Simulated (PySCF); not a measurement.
**Core levels of `C[Te][C@H](C)F`, C3H7FTe**

Molfile (atoms numbered from 1):
```
C3H7FTe
     RDKit          3D

 12 11  0  0  0  0  0  0  0  0999 V2000
    2.3802    0.5498    0.1895 C   0  0  0  0  0  0  0  0  0  0  0  0
    0.4845    1.5664    0.1954 Te  0  0  0  0  0  2  0  0  0  0  0  0
   -0.5936   -0.3198    0.3907 C   0  0  2  0  0  0  0  0  0  0  0  0
   -2.0802   -0.1035    0.4872 C   0  0  0  0  0  0  0  0  0  0  0  0
   -0.1408   -0.9893    1.4994 F   0  0  0  0  0  0  0  0  0  0  0  0
    2.5513    0.0567   -0.7755 H   0  0  0  0  0  0  0  0  0  0  0  0
    3.1657    1.2937    0.3745 H   0  0  0  0  0  0  0  0  0  0  0  0
    2.3605   -0.1820    1.0067 H   0  0  0  0  0  0  0  0  0  0  0  0
   -0.3249   -0.9211   -0.4930 H   0  0  0  0  0  0  0  0  0  0  0  0
   -2.4638    0.3775   -0.4243 H   0  0  0  0  0  0  0  0  0  0  0  0
   -2.5859   -1.0743    0.6080 H   0  0  0  0  0  0  0  0  0  0  0  0
   -2.3322    0.5248    1.3542 H   0  0  0  0  0  0  0  0  0  0  0  0
  1  2  1  0
  2  3  1  0
  3  4  1  0
  3  5  1  0
  1  6  1  0
  1  7  1  0
  1  8  1  0
  3  9  1  6
  4 10  1  0
  4 11  1  0
  4 12  1  0
M  END
```

Level of theory for the core levels: PBE0/pcJ-1 (dyall-v2z on Te), no solvent, Gaussian nuclear model, PBE0-D3(BJ)/def2-SVP geometry (PySCF integrals, density fitting).

Spinor energies are not binding energies: they lack relaxation and carry the functional's self-interaction error, while the splittings of deep shells compare well with spectra.

**Question.** List the spinor energies −ε of Te2 between 25 eV and 9 keV with their spin–orbit splittings (two-component X2C with spin–orbit coupling (screened-nuclear two-electron part)).

**Answer.** 
```csv
shell,−ε (eV),splitting (eV)
2s,4879.6,
2p1/2,4568.3,273.99
2p3/2,4294.4,
3s,981.1,
3p1/2,852.9,51.61
3p3/2,801.3,
3d3/2,576.0,10.64
3d5/2,565.4,
4s,170.75,
4p1/2,126.15,9.84
4p3/2,116.31,
4d3/2,44.74,1.51
4d5/2,43.23,
```

**Question.** What binding energies does ΔSCF with one localised hole give?

**Answer.** 
```csv
atom,line,binding energy (eV),−ε less binding energy (eV),partner line (eV)
Te2,3d5/2,577.01,-11.66,3d3/2 587.65
```

−ε falls short of the binding energy where the functional's self-interaction lifts the orbital by more than relaxation lowers the ion. The partner line adds the orbital splitting. Absolute values are off by a few eV, shifts between compounds are better.

Time and hardware: the PySCF run behind this (12 atoms in its input) took 2.3 min on one thread of Arm Neoverse V2, with a peak memory of 1.5 GiB. The host was shared with other jobs, which can slow a run.
